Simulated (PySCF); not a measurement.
Planning a geometry optimisation on `Cl/C=C/[SiH2][SiH2]Cl`.

Method: PBE0-D3(BJ)/def2-SVP geometry optimisation, gas phase (PySCF 2.14.0). Work: geometry optimisation from a GFN2-xTB start shaken at random, density fitting. The command runs a driver script over a list of jobs; the input below is this job's line of settings and its coordinates in Å.

Command:
```bash
OMP_NUM_THREADS=1 python probes_run.py task.json out
```

Input:
```
{"job": {"xc": "PBE0", "basis": "def2-SVP", "d3": "d3bj", "grid": 1, "shake": 0.01, "kind": "geom"}, "charge": 0, "multiplicity": 1}
Cl     3.492830     1.189390     0.164790
C      1.823010     0.687200     0.094510
C      1.435520    -0.518400    -0.293740
Si    -0.303790    -1.092870    -0.355980
Si    -1.782870     0.577420     0.319440
Cl    -3.688080    -0.100000     0.277800
H      1.145880     1.459280     0.403550
H      2.235340    -1.217620    -0.581560
H     -0.407030    -2.304620     0.494720
H     -0.576810    -1.543850    -1.724490
H     -1.774070     1.773200    -0.513930
H     -1.560240     1.062580     1.705870
```

Hardware: one thread of an Arm Neoverse V1, shared host with 32 logical CPUs at a one-minute load of 33. PySCF's memory limit was set to 1760 MB.

The basis has 130 functions.

Q: How long does the run take?

A: About 69 s. The run took 7 energy-and-gradient evaluations and 48 SCF cycles, 9.9 s an evaluation on average.

Q: How much memory does it need at the peak?

A: About 0.54 GiB. Peak memory is the resident size of the whole Python process, interpreter and libraries included.

The host was shared with other jobs, so the times are rough.

The run converged: final energy -1578.06734 Eh after 6 steps; dipole 0.89 D.
